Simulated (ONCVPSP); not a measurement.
## BLYP ONCV dataset for americium, scalar-relativistic all-electron reference.

ONCVPSP 4.0.1 input, shortened (lines: element, Z, core and valence counts, functional; n l f; lmax; l rc ep ncon nbas qcut; lloc lpopt rc5 dvloc0; l nproj debl; icmod fcfact rcfact), BLYP, scalar-relativistic:

```
  Am 95.00   16    3  -106131      upf
    1    0    2.00
    2    0    2.00
    2    1    6.00
    3    0    2.00
    3    1    6.00
    3    2   10.00
    4    0    2.00
    4    1    6.00
    4    2   10.00
    4    3   14.00
    5    0    2.00
    5    1    6.00
    5    2   10.00
    5    3    6.00
    6    0    2.00
    6    1    6.00
    6    2    1.00
    7    0    1.00
    7    1    1.00
    3
    0    2.95    0.00    4    7    1.80
    1    3.20    0.00    4    9    3.10
    2    2.35    0.00    3    8    3.60
    3    2.65    0.39    3    6    4.10
    4    5    2.30    3.00
    0    3    3.70
    1    1    2.70
    2    2    3.80
    3    2    1.50
    1    0.60    0.00
```

All-electron outer shells of the reference configuration (BLYP, scalar-relativistic, ld1.x):

| shell | level (eV) | outermost node (bohr) | outermost maximum (bohr) |
| --- | --- | --- | --- |
| 6p | -26.64 | 0.83 | 1.50 |
| 5f | -7.26 | 0.41 | 0.95 |
| 7s | -5.31 | 1.63 | 3.23 |
| 6d | -3.15 | 1.00 | 2.24 |
| 7p | -1.66 | 2.08 | 4.69 |

Question: Does this generation succeed?

Answer: No. ONCVPSP 4.0.1 stopped with "ERROR pspot: first pseudo wave function has node, program will stop": the optimised pseudo-wave of the first projector has a node, so the radial equation cannot be inverted for a potential. It happened in the p channel.

Time and hardware: the ONCVPSP run behind this lasted 1.9 s of wall time on one thread (processor not recorded).
